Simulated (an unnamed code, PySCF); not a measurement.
C6H7N, charge +1, doublet (typed; the unrestricted solution is spin-contaminated), at a GFN2-xTB geometry (a state made from the parent by changing its charge; the spin is typed, not shown lowest). Base run: PySCF with HF/def2-SVP.

The PySCF input:
```python
from pyscf import gto, scf

mol = gto.M(
    atom='''
N     2.244114   -0.288952    0.146351
C     0.932114   -0.120019    0.060788
C     0.325227    1.087390    0.524676
C    -1.030799    1.250598    0.431162
C    -1.828711    0.235465   -0.119260
C    -1.249121   -0.957035   -0.579848
C     0.104680   -1.142745   -0.496639
H     2.683928   -1.140505   -0.179370
H     2.839177    0.429350    0.539562
H     0.950896    1.859974    0.945840
H    -1.492489    2.161226    0.780538
H    -2.897328    0.373060   -0.188951
H    -1.877048   -1.727364   -1.000284
H     0.563729   -2.054997   -0.847063
''',
    basis='def2-svp',
    charge=1,
    spin=1,
    verbose=4,
)

mf = scf.UHF(mol)
mf.kernel()
```

The same geometry, method and basis name were run in the unnamed code and PySCF, at each program's defaults and at the settings that a row names. The base is PySCF at its defaults. Differences at the defaults can come from grids, fitting, cores and function types together.

| code and settings | ΔE vs base (mEh) | basis functions | E (Eh) | SCF cycles |
|---|---|---|---|---|
| PySCF, defaults (exact integrals, spherical functions) | 0.000 | 133 | -285.29896 | 19 |
| unnamed code, defaults (factorised integrals, spherical functions) | 0.003 | 133 | -285.29896 | - |
| PySCF, density fitting with def2-universal-jkfit | 0.156 | 133 | -285.29880 | 19 |
| unnamed code, high accuracy | 0.000 | 133 | -285.29896 | - |

Open shells are given as the SCF converged; they aren't shown to be the lowest states, and a large step between rows can be another state.
